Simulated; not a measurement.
Results of a calculation; reference values are marked as such.
All-electron atom: U31+ in [Kr] 4d10 4f14 7d1 (not the ground configuration). Code: a radial shooting solver on a logarithmic mesh with Libxc functionals. Model: Dirac Kohn-Sham, PBE, spin-unpolarised, spherical densities, finite nucleus; open shells fill j = l - 1/2 first; Fermi nuclear charge, rms radius 5.8571 fm.

Spin-orbit splittings of the eigenvalues, e(l+1/2) - e(l-1/2), with zeta = 2 splitting/(2l+1) and mean radii in bohr:

shell  occ.  splitting (eV)  zeta (eV)  <r> j=l-1/2  <r> j=l+1/2
2p        6            3831       2554      0.04574      0.05596
3p        6           885.9      590.6       0.1380       0.1563
3d       10           180.4      72.14       0.1347       0.1401
4p        6           236.8      157.9       0.3147       0.3491
4d       10           44.50      17.80       0.3436       0.3535
4f       14           12.07      3.448       0.3362       0.3408
7d        1           4.124      1.650        1.656        1.674

Cost: the calculation behind this took 0.14 s of wall time on one thread (processor not recorded).
